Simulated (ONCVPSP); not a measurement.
# Pseudopotential generation for beryllium (Be): ONCV, PBE, scalar-relativistic.

Input for ONCVPSP 4.0.1:

```
# ATOM AND REFERENCE CONFIGURATION
# atsym  z   nc   nv     iexc    psfile
  Be 4.00    1    1        4      upf
#
#   n    l    f
    1    0    2.00
    2    0    2.00
#
# PSEUDOPOTENTIAL AND OPTIMIZATION
# lmax
    2
#
#   l,   rc,      ep,       ncon, nbas, qcut
    0    1.85    0.00    5    9    2.90
    1    1.70    0.07    4    8    4.80
    2    1.65    0.08    5    9    5.80
#
# LOCAL POTENTIAL
# lloc, lpopt,  rc(5),   dvloc0
    4    5    1.10    4.00
#
# VANDERBILT-KLEINMAN-BYLANDER PROJECTORs
# l, nproj, debl
    0    2    0.40
    1    2    1.60
    2    2    3.80
#
# MODEL CORE CHARGE
# icmod, fcfact, rcfact
    3    5.00    1.10
#
# LOG DERIVATIVE ANALYSIS
# epsh1, epsh2, depsh
   -2.00    5.00    0.02
#
# OUTPUT GRID
# rlmax, drl
    6.00    0.01
#
# TEST CONFIGURATIONS
# ncnf
    4
# nvcnf
#   n    l    f
    1
    2    0    1.00
#
    1
    2    0    1.50
#
    2
    2    0    1.00
    2    1    1.00
#
    2
    2    0    0.00
    2    1    2.00
#
```

Command:

```bash
oncvpsp.x < Be.dat > Be.out
```

Output (shortened: citation, most of the input echo, consistency checks and plot data are left out):

```
ONCVPSP  (Optimized Norm-Conservinng Vanderbilt PSeudopotential)
scalar-relativistic version 4.0.1

#   n    l    f        energy (Ha)
    1    0    2.00    -3.9032592E+00
    2    0    2.00    -2.0615309E-01

Reference configufation results
  iterations    23
  all-electron total energy (Ha)   -1.46328711D+01

Begin loop to  construct optimized pseudo wave functions
and semi-local pseudopoentials for all angular momenta

   Wellstate for l =  0  n =  3
     eigenvalue =   0.1938
     asymptotic potential =   0.6938
     half-point radius =  7.6659

Calculating optimized projector #   1

 for l=   0

    Fraction of norm inside rc  0.276643
    Optimizing pswf for qcut=   2.91 a_B^-1,  ecut=   4.23 Ha
    Residual kinetic energy error=  3.15D-03 Ha

    Energy error per electron        Cutoff
         Ha          eV             Ha
         0.01000     0.27211        2.47
         0.00100     0.02721        7.32
         0.00010     0.00272       50.80
         0.00001     0.00027       63.67

Calculating optimized projector #   2

 for l=   0

    Fraction of norm inside rc  0.124231
    Optimizing pswf for qcut=   2.91 a_B^-1,  ecut=   4.23 Ha
    Residual kinetic energy error=  2.49D-03 Ha

    Energy error per electron        Cutoff
         Ha          eV             Ha
         0.01000     0.27211        2.06
         0.00100     0.02721        5.46
         0.00010     0.00272       28.47
         0.00001     0.00027       79.20

WARNING wellstate: moderately localized bound state found for n= 2 l=  1
WARNING scattering state with energy  0.05000000
WARNING will be used for the first projector

   Wellstate for l =  1  n =  2
     eigenvalue =   0.0500
     asymptotic potential =   0.5500
     half-point radius =  3.0557

   Wellstate for l =  1  n =  4
     eigenvalue =   1.6500
     asymptotic potential =   2.1500
     half-point radius =  4.2609

Calculating optimized projector #   1

 for l=   1

    Fraction of norm inside rc  0.385834
    Optimizing pswf for qcut=   4.81 a_B^-1,  ecut=  11.55 Ha
    Residual kinetic energy error=  5.33D-04 Ha

    Energy error per electron        Cutoff
         Ha          eV             Ha
         0.01000     0.27211        6.50
         0.00100     0.02721       10.57
         0.00010     0.00272       37.15
         0.00001     0.00027       68.46

Calculating optimized projector #   2

 for l=   1

    Fraction of norm inside rc  0.143500
    Optimizing pswf for qcut=   4.81 a_B^-1,  ecut=  11.55 Ha
    Residual kinetic energy error=  3.02D-03 Ha

    Energy error per electron        Cutoff
         Ha          eV             Ha
         0.01000     0.27211        9.27
         0.00100     0.02721       13.60
         0.00010     0.00272       30.42
         0.00001     0.00027       75.59

   Wellstate for l =  2  n =  3
     eigenvalue =   0.0800
     asymptotic potential =   0.5800
     half-point radius = 19.0949

   Wellstate for l =  2  n =  5
     eigenvalue =   3.8800
     asymptotic potential =   4.3800
     half-point radius =  3.3314

Calculating optimized projector #   1

 for l=   2

    Fraction of norm inside rc  0.001003
    Optimizing pswf for qcut=   5.81 a_B^-1,  ecut=  16.89 Ha
    Residual kinetic energy error=  9.11D-08 Ha

    Energy error per electron        Cutoff
         Ha          eV             Ha
         0.01000     0.27211        0.35
         0.00100     0.02721        1.01
         0.00010     0.00272        2.39
         0.00001     0.00027        5.32

Calculating optimized projector #   2

 for l=   2

    Fraction of norm inside rc  0.158971
    Optimizing pswf for qcut=   5.81 a_B^-1,  ecut=  16.89 Ha
    Residual kinetic energy error=  9.43D-04 Ha

    Energy error per electron        Cutoff
         Ha          eV             Ha
         0.01000     0.27211        9.31
         0.00100     0.02721       16.57
         0.00010     0.00272       23.38
         0.00001     0.00027       73.50

Construct Vanderbilt / Kleinmman-Bylander projectors

B matrix Hermiticity error, ll=   0
   1   2    5.2521E-06

  Orthonormal projector coefficients  2.0680E+01  1.9653E+00

B matrix Hermiticity error, ll=   1
   1   2   -3.5075E-05

  Orthonormal projector coefficients -2.1709E+00 -8.2313E-01

B matrix Hermiticity error, ll=   2
   1   2   -5.8226E-06

  Orthonormal projector coefficients -1.3871E+00 -3.6310E-01

Model core correction analysis
  based on d2Exc/dn_idn_j

d2excae - all-electron derivatives

   -4.636364D-02

d2excps - pseudofunction derivatives with no core correction

   -4.798056D-02

rms 2nd derivative error    1.616920E-03

rmatch, rhocmatch    1.0333    0.2489

Teter function model core charge with specified parameters

d2excps - pseudofunction derivatives with core correction

   -4.789915D-02

rms 2nd derivative error    1.535504E-03

Pseudoatom total energy   -1.002726

Diagnostic tests using Vanderbilt-Kleinman-Bylander pseudopotentials
  1 or more projectors used as specified by nproj input data

   l    rcore       rmatch      e in        delta e   norm test  slope test

   0   1.8570265   1.9134098  -0.2061531  -0.0000006   1.0000089   0.9999950
   0   1.8570265   1.9134098   0.1938469   0.0000009   1.0000387   1.0000387

   1   1.7078368   1.7596904   0.0500000   0.0000010   1.0000254   1.0000254
   1   1.7078368   1.7596904   1.6500000   0.0000003   1.0000820   1.0000820

   2   1.6575111   1.7078368   0.0800000   0.0000040   1.0000201   1.0000201
   2   1.6575111   1.7078368   3.8800000  -0.0000116   1.0001884   1.0001884

 Testing for bound ghosts
   n   l    E NL Schr. Eq   E Basis Diag.   E Cutoff

   1   0       -0.206154       -0.191670    100.53

   2   1       -0.074171       -0.028919    103.16

 Testing for highly-localized positive-energy ghosts
       l    <radius>/rc     E Basis Diag.   E Cutoff

       0        0.880947       87.768709    100.53  WARNING - GHOST(+)

Test configuration 0

   n   l     f        eae           eps        diff
   1   0  2.0000   -3.90325919
   2   0  2.0000   -0.20615309   -0.20615368   -5.92D-07

    Total energies and differences
      AE_ref= -1.46328711D+01  AE_tst= -1.46328711D+01  dif=  0.00D+00
      PS_ref= -1.00272614D+00  PS_tst= -1.00272614D+00  dif= -4.44D-16
      PSP excitation error=  4.44D-16

Test configuration 1

   n   l     f        eae           eps        diff
   1   0  2.0000   -4.32864212
   2   0  1.0000   -0.50348368   -0.50228408    1.20D-03

    Total energies and differences
      AE_ref= -1.46328711D+01  AE_tst= -1.42818952D+01  dif=  3.51D-01
      PS_ref= -1.00272614D+00  PS_tst= -6.52100071D-01  dif=  3.51D-01
      PSP excitation error=  3.50D-04

Test configuration 2

   n   l     f        eae           eps        diff
   1   0  2.0000   -4.10095771
   2   0  1.5000   -0.34904321   -0.34880672    2.36D-04

    Total energies and differences
      AE_ref= -1.46328711D+01  AE_tst= -1.44946650D+01  dif=  1.38D-01
      PS_ref= -1.00272614D+00  PS_tst= -8.64561861D-01  dif=  1.38D-01
      PSP excitation error=  4.18D-05

Test configuration 3

   n   l     f        eae           eps        diff
   1   0  2.0000   -3.95544474
   2   0  1.0000   -0.22655532   -0.22664809   -9.28D-05
   2   1  1.0000   -0.09315356   -0.09338652   -2.33D-04

    Total energies and differences
      AE_ref= -1.46328711D+01  AE_tst= -1.45001177D+01  dif=  1.33D-01
      PS_ref= -1.00272614D+00  PS_tst= -8.70016578D-01  dif=  1.33D-01
      PSP excitation error=  4.39D-05

Test configuration 4

   n   l     f        eae           eps        diff
   1   0  2.0000   -4.00010063
   2   1  2.0000   -0.10800269   -0.10823083   -2.28D-04

    Total energies and differences
      AE_ref= -1.46328711D+01  AE_tst= -1.43663902D+01  dif=  2.66D-01
      PS_ref= -1.00272614D+00  PS_tst= -7.36681867D-01  dif=  2.66D-01
      PSP excitation error=  4.37D-04
```

The run took about 2.5 s on one core of a shared server CPU.
